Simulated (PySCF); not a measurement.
## In(NHMe2)Cl3: computed shieldings and shifts

In(NHMe2)Cl3, C2H7Cl3InN, point group C1.

Geometry:
```tsv
atom	x (Å)	y (Å)	z (Å)
In1	0.310	0.378	-1.873
N2	0.161	0.305	0.404
C3	0.880	-0.870	0.907
C4	-1.249	0.347	0.803
H5	0.626	1.152	0.736
H6	1.928	-0.818	0.580
H7	0.425	-1.772	0.474
H8	0.834	-0.932	2.006
H9	-1.360	0.323	1.899
H10	-1.710	1.260	0.401
H11	-1.765	-0.521	0.367
Cl12	2.647	0.348	-2.132
Cl13	-0.868	2.372	-2.257
Cl14	-0.879	-1.614	-2.270
```

GIAO calculations in PySCF 2.14.0 with density-fitted response routines on the PBE0-D3(BJ)/def2-SVP structure: isolated species, scalar relativity only through the core potential, equivalent atoms averaged; basis pcSseg-1 (def2-TZVP on In).

Q: Give the isotropic shieldings (ppm) with PBE0, wB97X-D.

A: 
```
              atoms                               environment   PBE0  wB97X-D
     Cl12/Cl13/Cl14                     chlorine bonded to In    989     1004
                 N2             nitrogen bonded to 2 C, In, H  215.4    218.6
              C3/C4                   carbon bonded to N, 3 H  147.4    147.2
H6/H7/H8/H9/H10/H11          hydrogen on a carbon bonded to N  28.58    28.69
                 H5  hydrogen on a nitrogen bonded to 2 C, In  29.98    30.16
 HOMO–LUMO gap (eV)                                         –   6.94    10.53
```

Q: And the chemical shifts, against references computed in the same way?

A: 
```csv
atoms,"nucleus, reference",PBE0,wB97X-D
Cl12/Cl13/Cl14,"35Cl, HCl",-46,-65
N2,"15N, NH3",50.2,45.4
C3/C4,"13C, TMS",37.0,37.4
H6/H7/H8/H9/H10/H11,"1H, TMS",2.69,2.69
H5,"1H, TMS",1.29,1.22
```

Q: Which part of the shielding of Cl12/Cl13/Cl14 depends on the functional?

A: Diamagnetic: PBE0 1149, wB97X-D 1149 ppm; paramagnetic: PBE0 -160, wB97X-D -145 ppm. The diamagnetic part, set mainly by inner electrons, hardly moves; the paramagnetic part goes with low-lying magnetically allowed excitations and carries the spread.

In is described by an effective core potential, so it has no shielding of its own here; spin–orbit effects on the atoms bonded to it, which can be large, are absent, and the values of these neighbours are rough. The averaged Cl atoms aren't alike in the static structure (σ from 982 to 1002 ppm); the average presumes fast exchange among these sites. Experimental scales use liquid or dissolved standards, which lie at an offset from isolated NH3 (liquid NH3: subtract about 20 ppm).

Wall time of the runs with 14 atoms in the input: PBE0/pcSseg-1 In:def2-TZVP NMR shielding, 44 s; wB97X-D/pcSseg-1 In:def2-TZVP NMR shielding, 47 s. They ran on one thread of Arm Neoverse V1. Each time covers all that its run computed. The hosts were shared with other jobs.
